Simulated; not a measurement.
Calculated with an electronic-structure code (gas phase, PBE0-D4/def2-TZVP geometries, no zero-point term in ΔE). CBS: MP2 limit from def2 TZ/QZ plus the TZ coupled-cluster correction, frozen cores. Functionals use def2-TZVPP. B3LYP here is the variant with VWN-RPA as its local correlation; programs differ in this. One conformer a species, not always the lowest.

Reaction (ligand exchange at the Si–N bond): `[SiH3]CN[SiH2]Cl` + `F[SiH](F)S` → `F[SiH](F)S[SiH2]Cl` + `NC[SiH3]`

Task: Is it downhill or uphill in electronic energy at CCSD(T)/CBS, and by how much? (Best estimate.)

Result: the program gave: Nearly level: ΔE = +0.02 eV.

Task: What do these levels give: r2SCAN-D4, PBE0-D4, B3LYP-D4, ωB97M-V, B2PLYP, PBE, B3LYP, HF/def2-TZVPP, MP2/def2-TZVPP, CCSD(T)/def2-TZVPP, HF/CBS(def2), CCSD/CBS(def2)? (An estimate is asked.)

Result: the program gave: r2SCAN-D4 -0.01, PBE0-D4 -0.04, B3LYP-D4 0.04, ωB97M-V 0.03, B2PLYP 0.07, PBE -0.03, B3LYP 0.08, HF/def2-TZVPP 0.12, MP2/def2-TZVPP 0.04, CCSD(T)/def2-TZVPP 0.06, HF/CBS(def2) 0.13, CCSD/CBS(def2) 0.04 eV.

Largest T1 diagnostic among the species: 0.012.

In def2-TZVPP, CCSD(T) changes the Hartree–Fock value by −0.06 eV (the triples alone add −0.02 eV) and MP2 changes it by −0.09 eV. The D4 term adds −0.04 eV with B3LYP and −0.02 eV with PBE0; it sums over pairs of atoms, weighted by their polarisabilities, and B3LYP, whose exchange is more repulsive, gets the larger term.

Wall-clock times of runs on species here (6 to 13 atoms): PBE0-D4/def2-TZVPP single point (4 runs), 1.9 to 5.5 s each; B3LYP-D4/def2-TZVPP single point (4 runs), 3.2 to 8 s each; PBE0-D4/def2-TZVP relaxation (4 runs), 18 s to 2.3 min each; CCSD(T)/def2-TZVPP single point (4 runs), 34 s to 5.9 min each. They ran on 2 to 4 threads of Arm Neoverse V1 or Arm Neoverse V2 (where recorded). Some hosts were shared, so the times are rough. The program was a development build.
